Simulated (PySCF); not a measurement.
CH₅F₂InO, neutral, multiplicity 1. Atoms are numbered in the order given.

```xyz
10

In    -0.6066     0.3275     0.0236
H     -2.2289     0.2341     0.4892
F      0.8451     1.2919     0.9416
F      0.0565     0.0711    -1.8501
C      1.8792    -1.6046     0.7540
O      0.6497    -1.5869     0.0085
H      2.5822    -2.3119     0.2894
H      1.6374    -1.9576     1.7649
H      2.3135    -0.5955     0.8177
H      0.8313    -1.3596    -0.9338
```
Charge 0, spin multiplicity 1.

Geometry optimised at r2SCAN-D4/def2-SVP. The structure was generated by enumeration; whether it is a known compound was not checked. The def2 effective core potentials stand for the cores of In; spin–orbit coupling is left out.

Level of theory: PySCF 2.14.0 with r2SCAN-D4/def2-SVP.

Frequencies are harmonic and unscaled.

```
mode  ν (cm⁻¹)  IR (km/mol)  Raman (Å⁴/amu)  depolarisation   moving atoms (share of kinetic energy)
----  --------  -----------  --------------  --------------  ---------------------------------------
1           99         12.1             0.8            0.74                   F 37 %, H 28 %, C 24 %
2          107          1.2             0.2            0.59                    H 47 %, F 41 %, C 8 %
3          139          8.5             0.7            0.74                           F 48 %, H 41 %
4          156         25.7             0.9            0.75                   F 61 %, H 15 %, C 15 %
5          179         14.8             0.9            0.55  C 24 %, O 21 %, In 20 %, F 17 %, H 17 %
6          222         16.4             0.4            0.74           O 43 %, F 23 %, H 17 %, C 13 %
7          309         42.9             0.8            0.20                  O 73 %, H 12 %, In 11 %
8          411        106.0            17.7            0.75                                   H 90 %
9          430         70.5            13.7            0.73                                   H 92 %
10         559         37.7             6.6            0.18                          F 84 %, In 11 %
11         593         35.5             6.3            0.23                          F 85 %, In 13 %
12         817        181.1             4.7            0.65                                   H 92 %
13        1038         96.2             4.0            0.34                           C 49 %, O 44 %
14        1123         54.0             1.5            0.62                           H 87 %, C 10 %
15        1178          0.7             3.7            0.67                           H 77 %, C 18 %
16        1371         59.9             1.5            0.38                           H 82 %, C 11 %
17        1457          0.4             3.9            0.71                           H 88 %, C 11 %
18        1467         11.2            21.8            0.73                                   H 97 %
19        1487         11.9            12.6            0.75                                   H 97 %
20        1895         72.1           191.3            0.20                                   H 99 %
21        3044         42.9           135.1            0.03                                   H 98 %
22        3157          5.4            61.8            0.70                           H 90 %, C 10 %
23        3175         10.3            59.5            0.72                           H 90 %, C 10 %
24        3501        230.1            41.9            0.13                                   H 94 %
```
